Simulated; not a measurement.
Results at the PBE0-D4/def2-TZVP geometry: HOMO–LUMO gap (ωB97M-V/def2-TZVPP) 10.43 eV; LUMO energy (PBE0/def2-TZVPP) -0.64 eV; HOMO energy (ωB97M-V/def2-TZVPP) -8.93 eV.

Each molecule was computed in one conformer, which needn't be the lowest.

(1) Which molecule gave them?
A. `BC1BNC1`
B. `C[SiH](S)[SeH]`
C. `OC(=S)N[SiH3]`
D. `CC#CCCC`

## Answers

(1) C. The others give `BC1BNC1`: 11.24, -1.06, -10.40; `CC#CCCC`: 11.87, 1.08, -9.33; `C[SiH](S)[SeH]`: 11.13, 0.03, -9.27.

Wall times of runs on species here: PBE0-D4/def2-TZVP vibrational analysis (2 runs), 1.9 to 2.2 min each. They ran on 2 to 4 threads of AMD EPYC 7R13 or Arm Neoverse V1, plus one NVIDIA H100 GPU for one of the runs. Shared hosts and GPUs; development build.
